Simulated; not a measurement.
Gas-phase electronic energies from the program, PBE0-D4/def2-TZVP geometries. CCSD(T)/CBS adds triple-zeta CCSD(T) − MP2 to the extrapolated MP2 energy (def2 sets, frozen cores). DFT in def2-TZVPP. Each species was taken in one conformer, which may not be the lowest.

`CO[Si](O)(Cl)Cl` + `O[SiH2][SiH](O)F` → `O[SiH2][Si](O)(Cl)Cl` + `CO[SiH](O)F`  (redistribution)

`CO[Si](O)(Cl)Cl`:

Z-matrix (Å, degrees):
```
C
O 1 1.414
H 1 1.090 2 107.7
H 1 1.094 2 111.0 3 119.4
H 1 1.094 2 110.8 3 -119.2
Si 2 1.613 1 126.2 3 -177.9
Cl 6 2.044 2 108.9 1 56.2
O 6 1.615 2 109.9 1 178.5
Cl 6 2.028 2 111.5 1 -63.2
H 8 0.959 6 117.9 2 -58.8
```

`O[SiH2][SiH](O)F`:

```xyz
10

O    -1.423   -0.811    0.681
Si   -0.890   -0.105   -0.728
Si    1.288    0.493   -0.072
O     1.277    0.471    1.563
F     2.319   -0.588   -0.652
H    -2.302   -1.191    0.701
H    -1.732    1.072   -1.090
H    -0.950   -1.060   -1.870
H     1.801    1.814   -0.497
H     0.611   -0.095    1.964
```

`O[SiH2][Si](O)(Cl)Cl`:

Cartesian coordinates in Å:
```
O -0.323 -2.244 0.221
Si -0.059 -0.863 1.079
Si -0.144 1.007 -0.327
O 0.833 0.691 -1.596
Cl -2.042 1.405 -1.009
Cl 0.483 2.699 0.659
H 0.219 -2.391 -0.556
H -1.131 -0.777 2.097
H 1.273 -0.853 1.746
H 0.891 1.325 -2.315
```

`CO[SiH](O)F`:

```xyz
10

C     0.569   -0.676   -1.360
O     0.556   -0.393    0.024
Si   -0.406    0.692    0.754
O    -0.270    0.514    2.358
F    -1.901    0.429    0.265
H     0.903    0.191   -1.939
H    -0.421   -0.978   -1.713
H     1.268   -1.496   -1.530
H    -0.090    2.089    0.423
H    -0.210   -0.372    2.718
```

Task: Is it downhill or uphill in electronic energy at CCSD(T)/CBS, and by how much? (Best estimate.)

Result: the program gave: Downhill: ΔE = -17.7 kJ/mol.

Task: What do these levels give: PBE-D4, PBE, r2SCAN, PBE0, MP2/def2-QZVPP, SCS-MP2/def2-QZVPP? (Best estimate.)

Result: The calculation gave: PBE-D4 -18.1, PBE -19.0, r2SCAN -17.6, PBE0 -18.8, MP2/def2-QZVPP -18.4, SCS-MP2/def2-QZVPP -18.8 kJ/mol.

Largest T1 diagnostic among the species: 0.012.

In def2-TZVPP, CCSD(T) changes the Hartree–Fock value by +4.4 kJ/mol (the triples alone add +0.5 kJ/mol) and MP2 changes it by +3.6 kJ/mol.

Wall-clock times of runs on species here (10 atoms): PBE-D4/def2-TZVPP single point (4 runs), 1.7 to 2.7 s each on 2 to 4 threads, plus one NVIDIA H100 GPU for 2 of the runs; MP2/def2-QZVPP single point (4 runs), 2.8 to 16 s each on 2 to 4 threads, plus one NVIDIA H100 GPU for 2 of the runs; PBE0-D4/def2-TZVP relaxation (4 runs), 20 to 48 s each on 2 to 4 threads, plus one NVIDIA H100 GPU for 2 of the runs; PBE0-D4/def2-TZVP vibrational analysis (2 runs), 84 s to 1.8 min each on 4 threads. The processor was AMD EPYC 7R13 (where recorded). Some hosts and some GPUs were shared with other jobs. The program was a development build.
